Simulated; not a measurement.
The numbers below are computed, except where a source is named.
Effect of the nuclear size on neutral mendelevium, [Rn] 5f13 7s2. Level of theory: Dirac Kohn-Sham, BLYP, spin-unpolarised, spherical densities, finite nucleus; open shells are shared between the two j in proportion to 2j + 1; Fermi nuclear charge, rms radius 5.89 fm (a radial shooting solver on a logarithmic mesh with Libxc functionals). The rms radius is varied about that value; shifts are against it.

| rms radius (fm) | total energy shift (eV) | density at nucleus (e/bohr^3) | 1s1/2 shift (meV) | 2s1/2 shift (meV) | 5p1/2 shift (meV) | 6s1/2 shift (meV) | 6p1/2 shift (meV) | 7s1/2 shift (meV) | 7p1/2 (empty) shift (meV) |
|---|---|---|---|---|---|---|---|---|---|
| 4.8669 | -286 | 1.522e+07 | -107000 | -20000 | -34.5 | -68.9 | -1.12 | -2.85 | 1.62 |
| 5.4266 | -132 | 1.408e+07 | -49500 | -9230 | -16.0 | -31.8 | -0.523 | -1.31 | 0.746 |
| 5.8921 | 0 | 1.329e+07 | 0.000 | 0.000 | 0.000 | 0.000 | 0.000 | 0.000 | 0.000 |
| 6.1396 | 71.5 | 1.29e+07 | 26800 | 5000 | 8.68 | 17.2 | 0.289 | 0.710 | -0.403 |
| 6.6404 | 219 | 1.22e+07 | 82000 | 15300 | 26.6 | 52.5 | 0.895 | 2.17 | -1.23 |

Slopes of the eigenvalues against <r^2> in GHz/fm^2, as finite differences over the two radii next to the reference (eigenvalue slopes, not the field-shift constants of lines): 1s1/2 2240000, 2s1/2 417000, 5p1/2 723, 6s1/2 1430, 6p1/2 23.8, 7s1/2 59.3, 7p1/2 (empty) -33.7.

Timing: 5 timed runs behind this needed 0.34 to 0.37 s of wall time each (median 0.36 s), on one thread (processor not recorded).
